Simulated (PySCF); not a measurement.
PySCF input (TPSSh/def2-TZVPD):

```python
from pyscf import gto, scf, dft

mol = gto.M(
    atom='''
    Ga    0.06898587    0.01230400    0.02072653
    H    -0.86655961   -1.41500440   -0.26921292
    H    -1.27200235    1.03358047   -0.37330959
    ''',
    basis='def2-tzvpd',
    charge=-1,
    spin=0,
    verbose=4,
)

mf = dft.RKS(mol, xc='tpssh').density_fit(auxbasis='def2-universal-jkfit')
mf.grids.level = 3
mf.conv_tol = 1e-9
mf.max_cycle = 100
mf.max_memory = 1500
mf.kernel()
if not mf.converged:
    mf = mf.newton()
    mf.kernel(mf.make_rdm1())
mf.analyze()
```

Output:

```
PySCF version 2.14.0

[INPUT] verbose = 4
[INPUT] num. atoms = 3
[INPUT] num. electrons = 34
[INPUT] charge = -1
[INPUT] spin (= nelec alpha-beta = 2S) = 0
[INPUT] symmetry False subgroup None
[INPUT] Mole.unit = angstrom
[INPUT] Symbol           X                Y                Z      unit          X                Y                Z       unit  Magmom
[INPUT]  1 Ga     0.068985870000   0.012304000000   0.020726530000 AA    0.130364400765   0.023251190237   0.039167465213 Bohr   0.0
[INPUT]  2 H     -0.866559610000  -1.415004400000  -0.269212920000 AA   -1.637560333510  -2.673970781055  -0.508738687994 Bohr   0.0
[INPUT]  3 H     -1.272002350000   1.033580470000  -0.373309590000 AA   -2.403736071303   1.953184015999  -0.705452884774 Bohr   0.0

nuclear repulsion = 19.1663003197548
number of shells = 28
number of NR pGTOs = 128
number of NR cGTOs = 72
basis = def2-tzvpd
ecp = {}

******** <class 'pyscf.df.df_jk.DFRKS'> ********
method = DFRKS
initial guess = minao
damping factor = 0
level_shift factor = 0
DIIS = <class 'pyscf.scf.diis.CDIIS'>
diis_start_cycle = 1
diis_space = 8
diis_damp = 0
SCF conv_tol = 1e-09
SCF conv_tol_grad = None
SCF max_cycles = 100
direct_scf = False
XC library pyscf.dft.libxc version 7.1.2
    S. Lehtola, C. Steigemann, M. J. T. Oliveira, and M. A. L. Marques,  SoftwareX 7, 1–5 (2018)
XC functionals = tpssh
    V. N. Staroverov, G. E. Scuseria, J. Tao, and J. P. Perdew,  J. Chem. Phys. 119, 12129 (2003)
radial grids:
    Treutler-Ahlrichs [JCP 102, 346 (1995); DOI:10.1063/1.469408] (M4) radial grids

becke partition: Becke, JCP 88, 2547 (1988); DOI:10.1063/1.454033
pruning grids: <function nwchem_prune>
grids dens level: 3
symmetrized grids: False
atomic radii adjust function: <function treutler_atomic_radii_adjust>
small_rho_cutoff = 0
Set gradient conv threshold to 3.16228e-05
Initial guess from minao.
tot grids = 40520
******** <class 'pyscf.df.df.DF'> ********
auxbasis = def2-universal-jkfit
init E= -1925.29100294001
  HOMO = -0.177990143918069  LUMO = -0.0818110790545088  gap/eV = 2.61717
cycle= 1 E= -1925.94455085277  delta_E= -0.654  |g|= 0.744  |ddm|= 1.23
  HOMO = 0.0610796797449948  LUMO = 0.145370295032484  gap/eV = 2.29366
cycle= 2 E= -1925.93548886357  delta_E= 0.00906  |g|= 0.951  |ddm|=  2.1
  HOMO = 0.0517979930074794  LUMO = 0.139951554500096  gap/eV = 2.39878
cycle= 3 E= -1926.00468574193  delta_E= -0.0692  |g|= 0.0666  |ddm|= 0.497
  HOMO = 0.0318406607013371  LUMO = 0.123733483313591  gap/eV = 2.50053
cycle= 4 E= -1926.00594910275  delta_E= -0.00126  |g|= 0.0157  |ddm|= 0.312
  HOMO = 0.0319572305990574  LUMO = 0.124588048788716  gap/eV = 2.52061
cycle= 5 E= -1926.00599938837  delta_E= -5.03e-05  |g|= 0.00282  |ddm|= 0.0257
  HOMO = 0.0323476310165409  LUMO = 0.124815238397435  gap/eV = 2.51617
cycle= 6 E= -1926.00600296401  delta_E= -3.58e-06  |g|= 0.000797  |ddm|= 0.01
  HOMO = 0.0322549374484584  LUMO = 0.124711531035921  gap/eV = 2.51587
cycle= 7 E= -1926.00600323173  delta_E= -2.68e-07  |g|= 8.05e-05  |ddm|= 0.00122
  HOMO = 0.0322664009939926  LUMO = 0.124721245437927  gap/eV = 2.51582
cycle= 8 E= -1926.00600323488  delta_E= -3.14e-09  |g|= 1.2e-05  |ddm|= 0.000842
  HOMO = 0.0322640646175012  LUMO = 0.124719477892898  gap/eV = 2.51584
cycle= 9 E= -1926.00600323497  delta_E= -9.19e-11  |g|= 1.78e-06  |ddm|= 7.7e-05
  HOMO = 0.0322638640020578  LUMO = 0.124719270873374  gap/eV = 2.51584
Extra cycle  E= -1926.00600323497  delta_E=    0  |g|= 2.51e-06  |ddm|= 1.56e-05
converged SCF energy = -1926.00600323497
**** SCF Summaries ****
Total Energy =                       -1926.006003234967693
Nuclear Repulsion Energy =              19.166300319754804
One-electron Energy =                -2730.967879980027192
Two-electron Energy =                  785.795576425304830
Two-electron Coulomb Energy =          861.666334253772561
DFT Exchange-Correlation Energy =      -75.870757828467703
HOMO-LUMO gap [eV] =                     2.515839766011550
**** MO energy ****
MO #1   energy= -372.042770554041  occ= 2
MO #2   energy= -45.4797813290744  occ= 2
MO #3   energy= -40.2048374594068  occ= 2
MO #4   energy= -40.2019792071083  occ= 2
MO #5   energy= -40.2013257520345  occ= 2
MO #6   energy= -5.18229888610732  occ= 2
MO #7   energy= -3.46661196919594  occ= 2
MO #8   energy= -3.45784521013148  occ= 2
MO #9   energy= -3.45556934546831  occ= 2
MO #10  energy= -0.530621421724511 occ= 2
MO #11  energy= -0.527933512920976 occ= 2
MO #12  energy= -0.525926290757756 occ= 2
MO #13  energy= -0.52152962537483  occ= 2
MO #14  energy= -0.518520676058759 occ= 2
MO #15  energy= -0.173753329211333 occ= 2
MO #16  energy= -0.0382263381348906 occ= 2
MO #17  energy= 0.0322638640020578 occ= 2
MO #18  energy= 0.124719270873374  occ= 0
MO #19  energy= 0.156553427915787  occ= 0
MO #20  energy= 0.193134673351257  occ= 0
MO #21  energy= 0.20874487108442   occ= 0
MO #22  energy= 0.214450553563727  occ= 0
MO #23  energy= 0.215487903266667  occ= 0
MO #24  energy= 0.215781189143246  occ= 0
MO #25  energy= 0.254662315303057  occ= 0
MO #26  energy= 0.268909989925591  occ= 0
MO #27  energy= 0.308753397350395  occ= 0
MO #28  energy= 0.318315977097361  occ= 0
MO #29  energy= 0.390376220319003  occ= 0
MO #30  energy= 0.39444476682352   occ= 0
MO #31  energy= 0.401956690391224  occ= 0
MO #32  energy= 0.4294762583107    occ= 0
MO #33  energy= 0.44367968189552   occ= 0
MO #34  energy= 0.464301855479336  occ= 0
MO #35  energy= 0.479958101934002  occ= 0
MO #36  energy= 0.490007275773024  occ= 0
MO #37  energy= 0.492969040003051  occ= 0
MO #38  energy= 0.5027868706728    occ= 0
MO #39  energy= 0.560019877634357  occ= 0
MO #40  energy= 0.662471394388793  occ= 0
MO #41  energy= 0.681825916987547  occ= 0
MO #42  energy= 0.72293775246993   occ= 0
MO #43  energy= 0.7262249693018    occ= 0
MO #44  energy= 1.09487968942119   occ= 0
MO #45  energy= 1.10124203757653   occ= 0
MO #46  energy= 1.10283840490372   occ= 0
MO #47  energy= 1.13228616170251   occ= 0
MO #48  energy= 1.15563416226313   occ= 0
MO #49  energy= 1.17299884090248   occ= 0
MO #50  energy= 1.19213564733379   occ= 0
MO #51  energy= 1.20268523847102   occ= 0
MO #52  energy= 1.20714889372652   occ= 0
MO #53  energy= 1.22746154768799   occ= 0
MO #54  energy= 1.31836084352355   occ= 0
MO #55  energy= 1.34664570991984   occ= 0
MO #56  energy= 1.97015340087576   occ= 0
MO #57  energy= 2.00334537739451   occ= 0
MO #58  energy= 2.0578415992426    occ= 0
MO #59  energy= 2.1112596825479    occ= 0
MO #60  energy= 2.34597351541235   occ= 0
MO #61  energy= 2.5067210276575    occ= 0
MO #62  energy= 2.56585234117139   occ= 0
MO #63  energy= 2.5881759982162    occ= 0
MO #64  energy= 2.59454735722059   occ= 0
MO #65  energy= 2.63766272580826   occ= 0
MO #66  energy= 2.67449979884478   occ= 0
MO #67  energy= 3.05907401276145   occ= 0
MO #68  energy= 3.09387289106394   occ= 0
MO #69  energy= 3.37414763299287   occ= 0
MO #70  energy= 3.71916289295227   occ= 0
MO #71  energy= 3.95592043370146   occ= 0
MO #72  energy= 4.72913921349964   occ= 0
 ** Mulliken pop on meta-lowdin orthogonal AOs  **
 ** Mulliken pop  **
pop of  0 Ga 1s           1.99998
pop of  0 Ga 2s           1.99968
pop of  0 Ga 3s           1.99896
pop of  0 Ga 4s           1.67550
pop of  0 Ga 5s           0.01133
pop of  0 Ga 6s           0.00258
pop of  0 Ga 7s           0.00127
pop of  0 Ga 2px          1.99996
pop of  0 Ga 2py          1.99996
pop of  0 Ga 2pz          1.99996
pop of  0 Ga 3px          1.99989
pop of  0 Ga 3py          1.99987
pop of  0 Ga 3pz          1.99984
pop of  0 Ga 4px          1.05120
pop of  0 Ga 4py          0.74046
pop of  0 Ga 4pz          0.09452
pop of  0 Ga 5px          0.01657
pop of  0 Ga 5py          0.00068
pop of  0 Ga 5pz          0.00155
pop of  0 Ga 6px          0.00282
pop of  0 Ga 6py          0.00041
pop of  0 Ga 6pz          0.00030
pop of  0 Ga 3dxy         1.99783
pop of  0 Ga 3dyz         1.99871
pop of  0 Ga 3dz^2        1.99848
pop of  0 Ga 3dxz         1.99872
pop of  0 Ga 3dx2-y2      1.99861
pop of  0 Ga 4dxy         0.00279
pop of  0 Ga 4dyz         0.00079
pop of  0 Ga 4dz^2        0.00237
pop of  0 Ga 4dxz         0.00117
pop of  0 Ga 4dx2-y2      0.00081
pop of  0 Ga 5dxy         0.00287
pop of  0 Ga 5dyz         0.00067
pop of  0 Ga 5dz^2        0.00451
pop of  0 Ga 5dxz         0.00160
pop of  0 Ga 5dx2-y2      0.00087
pop of  0 Ga 6dxy         0.00018
pop of  0 Ga 6dyz         0.00003
pop of  0 Ga 6dz^2        0.00044
pop of  0 Ga 6dxz         0.00009
pop of  0 Ga 6dx2-y2      0.00011
pop of  0 Ga 7dxy         0.00118
pop of  0 Ga 7dyz         0.00016
pop of  0 Ga 7dz^2        0.00105
pop of  0 Ga 7dxz         0.00024
pop of  0 Ga 7dx2-y2      0.00042
pop of  0 Ga 4f-3         0.00006
pop of  0 Ga 4f-2         0.00002
pop of  0 Ga 4f-1         0.00002
pop of  0 Ga 4f+0         0.00004
pop of  0 Ga 4f+1         0.00006
pop of  0 Ga 4f+2         0.00001
pop of  0 Ga 4f+3         0.00013
pop of  1 H 1s            1.18370
pop of  1 H 2s            0.00127
pop of  1 H 3s            0.00126
pop of  1 H 2px           0.00110
pop of  1 H 2py           0.00133
pop of  1 H 2pz           0.00017
pop of  1 H 3px           0.00178
pop of  1 H 3py           0.00307
pop of  1 H 3pz           0.00017
pop of  2 H 1s            1.18370
pop of  2 H 2s            0.00127
pop of  2 H 3s            0.00126
pop of  2 H 2px           0.00177
pop of  2 H 2py           0.00060
pop of  2 H 2pz           0.00022
pop of  2 H 3px           0.00329
pop of  2 H 3py           0.00145
pop of  2 H 3pz           0.00029
 ** Mulliken atomic charges  **
charge of    0Ga =     -0.61229
charge of    1H =     -0.19385
charge of    2H =     -0.19385

WARN: System has nonzero charge -1; the dipole moment is origin-dependent.
Location of origin: [0. 0. 0.]

Dipole moment(X, Y, Z, Debye):  0.63879,  0.11393,  0.19192
```
